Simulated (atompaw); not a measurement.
## Pu: PAW (atompaw) pseudisation with PBE, scalar-relativistic reference atom.

Pu (Z = 94), PAW, made with atompaw 4.2.0.5 (PBE, scalar-relativistic). Core [Xe] 4f14 5d10, reference 5f6 6s2 6p6 6d0 7s2 7p0. Waves: 6s (bound): rc 1.65 bohr; 7s (bound): rc 2.45 bohr; 6p (bound): rc 2.10 bohr; 7p (bound, empty): rc 2.95 bohr; 6d (bound, empty): rc 3.00 bohr; 6d channel at 1.45 Ry: rc 3.00 bohr; 5f (bound): rc 3.00 bohr; 5f channel at 4.35 Ry: rc 3.00 bohr. Local part: bessel scheme, radius 2.50 bohr. Core correction: smooth core density matched at 1.90 bohr. Augmentation charge: sinc compensation charge, radius 2.55 bohr; PAW radius 3.00 bohr; waves and projectors: custom polynom vanderbiltortho.

All-electron outer shells of the reference configuration (PBE, scalar-relativistic, ld1.x):

| shell | level (eV) | outermost node (bohr) | outermost maximum (bohr) |
| --- | --- | --- | --- |
| 5p | -223.00 | 0.39 | 0.67 |
| 5d | -105.97 | 0.41 | 0.76 |
| 6s | -49.01 | 0.75 | 1.29 |
| 6p | -22.38 | 0.85 | 1.56 |
| 7s | -3.85 | 1.69 | 3.47 |
| 5f | -1.97 | 0.42 | 0.99 |
| 6d | -1.32 | 1.03 | 2.48 |
| 7p | -0.96 | 2.19 | 5.18 |

(1) Does this generation succeed?

Results:

(1) No. atompaw 4.2.0.5 stopped with "atompaw: The overlap operator has at least one negative eigenvalue!": the overlap operator built from these waves and projectors is not positive definite.

Cost: the atompaw run behind this lasted 23 s of wall time on one thread (processor not recorded).
